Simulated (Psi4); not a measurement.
Level of theory: SAPT0/jun-cc-pVDZ, frozen core (Psi4 1.11).

Psi4 input:

```
molecule {
0 1
F 0.77473125 -0.49442532 -1.43605819
Se 0.00001390 0.00004186 0.00004249
F 1.35691325 -0.49701753 0.90415326
F -0.67994055 -1.55442380 0.16704607
F -1.35690905 0.49715055 -0.90394847
F 0.68015917 1.55435100 -0.16728178
F -0.77496797 0.49432324 1.43604661
--
0 1
Cl -3.46582050 -0.69728103 0.85958410
H -4.68796450 -0.99006459 1.11292358
units angstrom
symmetry c1
no_reorient
no_com
}
set basis jun-cc-pvdz
set scf_type df
set freeze_core true
energy('sapt0')
```

Part of the output:

```
    SAPT Results
  --------------------------------------------------------------------------------------------------------
    Electrostatics                 -1.86039286 [mEh]      -1.16741414 [kcal/mol]      -4.88446077 [kJ/mol]
      Elst10,r                     -1.86039286 [mEh]      -1.16741414 [kcal/mol]      -4.88446077 [kJ/mol]

    Exchange                        9.50695415 [mEh]       5.96570379 [kcal/mol]      24.96050467 [kJ/mol]
      Exch10                        9.50695415 [mEh]       5.96570379 [kcal/mol]      24.96050467 [kJ/mol]
      Exch10(S^2)                   9.48091480 [mEh]       5.94936386 [kcal/mol]      24.89213837 [kJ/mol]

    Induction                      -0.43419243 [mEh]      -0.27245986 [kcal/mol]      -1.13997206 [kJ/mol]
      Ind20,r                      -3.85371484 [mEh]      -2.41824257 [kcal/mol]     -10.11792692 [kJ/mol]
      Exch-Ind20,r                  3.78051356 [mEh]       2.37230808 [kcal/mol]       9.92573699 [kJ/mol]
      delta HF,r (2)               -0.36099115 [mEh]      -0.22652537 [kcal/mol]      -0.94778214 [kJ/mol]

    Dispersion                     -2.88080477 [mEh]      -1.80773228 [kcal/mol]      -7.56355187 [kJ/mol]
      Disp20                       -3.37418344 [mEh]      -2.11733207 [kcal/mol]      -8.85891739 [kJ/mol]
      Exch-Disp20                   0.49337867 [mEh]       0.30959979 [kcal/mol]       1.29536552 [kJ/mol]
      Disp20 (SS)                  -1.68709172 [mEh]      -1.05866604 [kcal/mol]      -4.42945869 [kJ/mol]
      Disp20 (OS)                  -1.68709172 [mEh]      -1.05866604 [kcal/mol]      -4.42945869 [kJ/mol]
      Exch-Disp20 (SS)              0.24755083 [mEh]       0.15534049 [kcal/mol]       0.64994461 [kJ/mol]
      Exch-Disp20 (OS)              0.24582784 [mEh]       0.15425930 [kcal/mol]       0.64542091 [kJ/mol]

  Total HF                          7.21236886 [mEh]       4.52582979 [kcal/mol]      18.93607183 [kJ/mol]
  Total SAPT0                       4.33156410 [mEh]       2.71809751 [kcal/mol]      11.37251996 [kJ/mol]
```
